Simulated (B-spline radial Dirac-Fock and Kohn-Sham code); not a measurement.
## Core and valence levels of Fl

System: the Fl atom in the configuration 1s2 2s2 2p6 3s2 3p6 3d10 4s2 4p6 4d10 4f14 5s2 5p6 5d10 5f14 6s2 6p6 6d10 7s2 7p2 (predicted ground configuration); nuclear rms radius 6.1036 fm (A = 290).

The computed values come from a radial atomic solver: multi-electron Dirac-Fock with separately optimised hole states, Breit and Lamb-shift corrections added in first order. No correlation. Energies are counted from the vacuum level.

All terms are in eV, carry their sign (relaxation lowers the binding energy) and add up to the binding energy; ⟨r⟩ is the mean radius of the orbital in the initial state.

```
  subshell  −ε (Koopmans)  relaxation     Gaunt  retardation      QED  binding energy  ⟨r⟩ (bohr)
    K (1s)       202026.0     -135.91  -1168.97       111.37  -565.14        200267.4       0.009
   L1 (2s)        41652.6      -80.59   -165.11        14.43  -109.44         41311.9       0.039
L2 (2p1/2)        40590.1      -89.20   -271.11        18.20   -24.92         40223.0       0.030
L3 (2p3/2)        28570.5      -75.73   -143.26        39.06   -16.60         28374.0       0.044
   M1 (3s)        11321.0      -47.91    -36.51         3.59   -24.18         11216.0       0.103
M2 (3p1/2)        10799.4      -50.44    -57.65         2.92    -6.01         10688.2       0.095
M3 (3p3/2)         7865.2      -43.21    -29.68         8.54    -5.05          7795.8       0.120
M4 (3d3/2)         7050.1      -47.97    -23.67         2.56     1.31          6982.3       0.102
M5 (3d5/2)         6563.3      -45.95    -16.82         2.77     0.28          6503.5       0.109
   N1 (4s)         3321.9      -25.70     -9.57         0.94    -6.86          3280.7       0.222
N2 (4p1/2)         3063.7      -26.28    -15.10         0.69    -1.51          3021.5       0.217
N3 (4p3/2)         2215.6      -22.46     -6.85         2.25    -1.35          2187.2       0.261
N4 (4d3/2)         1813.5      -23.26     -4.55         0.40     0.42          1786.6       0.252
N5 (4d5/2)         1678.7      -22.31     -2.78         0.48     0.15          1654.2       0.264
N6 (4f5/2)         1152.5      -24.11     -0.65        -0.15     0.52          1128.1       0.243
N7 (4f7/2)         1113.1      -23.61      0.17        -0.13     0.38          1089.9       0.248
   O1 (5s)          901.4      -13.03     -2.47         0.22    -1.99           884.2       0.440
O2 (5p1/2)          783.0      -12.88     -3.90         0.13    -0.38           766.0       0.447
O3 (5p3/2)          539.2      -10.69     -1.49         0.59    -0.33           527.3       0.530
O4 (5d3/2)          364.4      -10.14     -0.71         0.05     0.15           353.8       0.559
O5 (5d5/2)          329.5       -9.63     -0.28         0.07     0.08           319.8       0.584
O6 (5f5/2)          118.2       -8.48      0.27        -0.08     0.14           110.0       0.667
O7 (5f7/2)          110.5       -8.24      0.43        -0.07     0.11           102.8       0.682
   P1 (6s)          182.8       -5.33     -0.49         0.03    -0.49           176.5       0.895
P2 (6p1/2)          137.3       -5.00     -0.77         0.00    -0.07           131.4       0.951
P3 (6p3/2)          81.93       -3.55     -0.19         0.10    -0.04           78.25       1.176
P4 (6d3/2)          26.02       -2.63      0.00        -0.01     0.04           23.42       1.476
P5 (6d5/2)          21.56       -2.31      0.05        -0.01     0.03           19.32       1.584
   Q1 (7s)          19.64       -1.06     -0.04         0.00    -0.07           18.47       2.202
 Q2,3 (7p)           6.57       -0.32     -0.02         0.00     0.00            6.23       3.964
```

For the deepest level, K (1s), the Breit terms make up -0.528 % of the binding energy, QED -0.282 % and orbital relaxation -0.068 %.

Spin-orbit splittings: 2p 11849.1 eV, 3p 2892.4 eV, 3d 478.8 eV, 4p 834.3 eV, 4d 132.3 eV, 4f 38.22 eV, 5p 238.7 eV, 5d 33.98 eV.
